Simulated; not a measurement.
Reaction (cleavage of the Si–B bond): `CNB[SiH2]O` + `N=C(N)S` → `N=C(S)N[SiH2]O` + `BNC`

Calculated with an electronic-structure code (gas phase, PBE0-D4/def2-TZVP geometries, no zero-point term in ΔE). CBS: MP2 limit from def2 TZ/QZ plus the TZ coupled-cluster correction, frozen cores. Each species was taken in one conformer, which may not be the lowest.

`CNB[SiH2]O`:

Z-matrix (Å, degrees):
```
C
N 1 1.447
H 1 1.094 2 111.3
H 1 1.089 2 109.0 3 119.7
H 1 1.094 2 111.4 3 -120.7
B 2 1.384 1 127.2 3 -120.1
H 2 1.010 1 113.3 3 59.7
Si 6 2.016 2 120.6 1 -178.9
H 6 1.204 2 117.0 1 0.7
O 8 1.662 6 112.9 2 -128.5
H 8 1.498 6 110.1 2 107.9
H 8 1.492 6 112.0 2 -10.6
H 10 0.958 8 116.3 6 -47.7
```

`N=C(N)S`:

Cartesian coordinates in Å:
```
N 0.219 1.555 -0.253
C -0.032 0.340 -0.007
N 0.700 -0.676 -0.563
S -1.345 -0.193 1.081
H -0.321 2.185 0.329
H 1.345 -0.355 -1.270
H 0.203 -1.519 -0.797
H -0.768 -1.339 1.479
```

`N=C(S)N[SiH2]O`:

Cartesian coordinates in Å:
```
N -1.781 -0.327 0.110
C -1.010 0.676 0.020
S -1.667 2.247 -0.471
N 0.350 0.726 0.250
Si 1.397 -0.656 0.370
O 1.718 -1.380 -1.064
H -1.296 -1.154 0.454
H -2.936 1.815 -0.479
H 0.768 1.641 0.166
H 2.684 -0.131 0.865
H 0.762 -1.620 1.301
H 1.012 -1.836 -1.523
```

`BNC`:

```xyz
9

B     0.841    0.630    0.937
N    -0.224   -0.112    0.461
C    -0.522   -0.418   -0.918
H     1.626    1.086    0.154
H     0.949    0.795    2.118
H    -0.886   -0.497    1.117
H     0.240    0.033   -1.553
H    -0.525   -1.497   -1.099
H    -1.498   -0.022   -1.217
```

```tsv
level	ΔE (kJ/mol)
CCSD/def2-TZVPP	-85.0
HF/def2-QZVPP	-95.3
SCS-MP2/def2-QZVPP	-90.9
MP2/CBS(def2)	-91.7
```

What does CCSD(T)/CBS give? (An estimate is asked.)

Computed: -84.0 kJ/mol. The listed levels differ from it by -1.0, -11.3, -6.9, -7.7 kJ/mol.

Largest T1 diagnostic among the species: 0.014.

From PBE to PBE0 (25 % exact exchange), in def2-TZVPP and without D4, ΔE moves by −7.5 kJ/mol. The D4 term adds −5.7 kJ/mol with B3LYP and −3.2 kJ/mol with PBE0; it sums over pairs of atoms, weighted by their polarisabilities, and B3LYP, whose exchange is more repulsive, gets the larger term.

CCSD(T)/CBS has its own doubt, a few kJ/mol and more with outer-core shells, so smaller differences from it don't rank the levels.

B3LYP here is the variant with VWN-RPA as its local correlation; programs differ in this.

Wall times of runs on species here (8 to 13 atoms): PBE0-D4/def2-TZVPP single point (4 runs), 0.85 to 4.9 s each on 2 to 4 threads, plus one NVIDIA H100 GPU for one of the runs; MP2/def2-QZVPP single point (4 runs), 4.1 to 45 s each on 2 to 4 threads, plus one NVIDIA H100 GPU for one of the runs; PBE0-D4/def2-TZVP relaxation (4 runs), 4.7 to 70 s each on 2 to 4 threads, plus one NVIDIA H100 GPU for one of the runs; PBE0-D4/def2-TZVP vibrational analysis (3 runs), 28 s to 4.8 min each on 4 threads. They ran on various AMD EPYC, Arm Neoverse and Intel Xeon processors. The hosts and some GPUs were shared with other jobs. The program was a development build.
